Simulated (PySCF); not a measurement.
hydrogen iodide (HI), singlet, at a GFN2-xTB geometry (core potentials on I). Base run: BLYP/def2-TZVP run with PySCF.

Here is a job for PySCF.
```python
from pyscf import gto, scf, dft

mol = gto.M(
    atom='''
I    -0.000000   -0.000000   -0.029099
H     0.000000    0.000000    1.542226
''',
    basis='def2-tzvp',
    ecp={'I': 'def2-tzvp'},
    charge=0,
    spin=0,
    verbose=4,
)

mf = dft.RKS(mol)
mf.xc = 'blyp'
mf.kernel()
mf.analyze()
```

The base run was repeated with changes; each row names its change, and settings that it needs were set with it.

```tsv
change	ΔE vs base (kcal/mol)	<S^2>	SCF cycles	outcome
base	0.000	0.000	10	converged
charge = 2; multiplicity = 1	-	-	50	not converged
charge = 1; multiplicity = 4; reference = restricted open-shell	375.0	3.750	9	converged
charge = -1; multiplicity = 2; reference = restricted open-shell	34.44	0.750	10	converged
charge = 0; multiplicity = 5; reference = restricted open-shell	-	-	50	not converged
reference = unrestricted	0.000	0.000	10	converged
charge = 1; multiplicity = 4	374.3	3.751	9	converged
charge = 1; multiplicity = 2	-	-	50	not converged
charge = 0; multiplicity = 5	359.1	6.001	17	converged
charge = 1; multiplicity = 2; reference = restricted open-shell	-	-	50	not converged
charge = 0; multiplicity = 3	120.5	2.002	16	converged
charge = 0; multiplicity = 3; reference = restricted open-shell	-	-	50	not converged
charge = -1; multiplicity = 2	34.15	0.751	11	converged
```

Open shells are given as the SCF converged; they aren't shown to be the lowest states, and a large step between rows can be another state.

All states are at the same geometry, so the differences are vertical. Another spin state of an ion may lie lower. Anions depend strongly on diffuse functions, and one that lies above the neutral species isn't bound at this level. A row whose <S^2> is well above S(S+1) is a mixture of spin states.
